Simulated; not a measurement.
Input (BHLYP/def2-TZVPD):

Input:
```yaml
crystal:
  periodic: [false, false, false]
  atoms:
    - {symbol: Cl, position_ang: [1.97290894, 0.33833421, -0.18356225]}
    - {symbol: C, position_ang: [0.46844991, 0.60372505, 0.56218292]}
    - {symbol: Br, position_ang: [-1.05216201, -0.29305198, -0.05305039]}
    - {symbol: H, position_ang: [0.47551913, 0.88278748, 1.60422410]}
basis:
  gaussian:
    orbitals: def2-TZVPD
hamiltonian:
  xc: {name: BHLYP}
magnetization: {spin_polarized: true, initial_magnetization: 1}
output: {forces: true}
```

End of the output:

```
mean field: 0.92 GiB planned
mean field evaluation 1: about -83618.8193 eV, gradient 1.2e1 eV
mean field evaluation 2: about -83618.9249 eV, gradient 1.3e1 eV
mean field evaluation 4: about -83619.7040 eV, gradient 6.9e-1 eV
mean field evaluation 8: about -83619.7122 eV, gradient 4.6e-2 eV
mean field evaluation 16: about -83620.4139 eV, gradient 3.7e-4 eV
mean field -83620.41388668 eV, -3072.9935303834 hartree, gradient 8.7e-5 eV, S^2 0.758575; 0 other end points of the search recorded, 0 dependent functions left out
the calculation of the forces begins
reference -83620.41405212 eV, -3072.9935364629 hartree; 30, 29 occupied and 119, 120 virtual orbitals, 1104 factors
Total energy: -83620.41405212 eV, -3072.9935364629 hartree
Atom 0 at     1.972909     0.338334    -0.183562 Å, force    -0.295116     0.031002     0.129771 eV/Å
Atom 1 at     0.468450     0.603725     0.562183 Å, force    -0.000164    -0.098928     0.055185 eV/Å
Atom 2 at    -1.052162    -0.293052    -0.053050 Å, force     0.285779     0.145595     0.091489 eV/Å
Atom 3 at     0.475519     0.882787     1.604224 Å, force     0.009501    -0.077668    -0.276445 eV/Å
Dipole moment:    -0.002200     0.051147     0.185900 e Å
```

It need not be the lowest isomer of its formula.
